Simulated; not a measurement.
The cluster Sn₄Te₃. The state is a singlet with charge 0. Geometry relaxed at r2SCAN-D4/def2-SVP.

Cartesian coordinates in Å:
```
Sn 0.6247 -0.2590 -2.1926
Sn 0.6822 1.6420 1.3284
Sn 0.3534 -2.2338 0.3877
Sn -2.1878 -0.4189 -0.5507
Te -1.1738 -0.5111 2.1902
Te 2.5188 -0.3010 0.0345
Te -0.8175 2.0818 -1.1975
```

In the def2 sets Sn, Te take a core potential; there is no spin–orbit coupling. The structure comes from a short search, and lower isomers may exist.

(1) Estimate the harmonic wavenumbers at RKS r2SCAN-D4/def2-SVP (unscaled). Is this a minimum?

Results:

(1) 43, 43, 63, 76, 76, 114, 125, 129, 129, 135, 135, 153, 168, 168, 173 cm⁻¹. Yes, no mode is imaginary beyond noise. Zero-point energy 10.4 kJ/mol. Hardware: 4 threads of Arm Neoverse V1 on a shared host. Wall time 2.8 min.
